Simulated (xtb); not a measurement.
BBr$_{3}$, charge +2, singlet, at a GFN2-xTB geometry of the parent state (a state made from the parent by changing its charge).

xtb was given this input:
```
$ xtb mol.xyz --gfn 1 --chrg 2 --uhf 0 --json

# file mol.xyz
4

B      0.01808306    -0.01978242    -0.03760993
Br    -1.50731106    -1.11118164    -0.13755349
Br     0.01971195     1.66670358    -0.86448993
Br     1.48501581    -0.55269588     1.00741627
```

**Question.** Give the HOMO-LUMO gap at the level GFN1-xTB in xtb.

**Answer.** 0.15 eV

**Question.** Give the total energy at the level GFN1-xTB.

**Answer.** -11.6673 Eh

**Question.** What is the computed partial charges in atom order (GFN1-xTB)?

**Answer.** B1 0.67, Br2 0.44, Br3 0.44, Br4 0.44
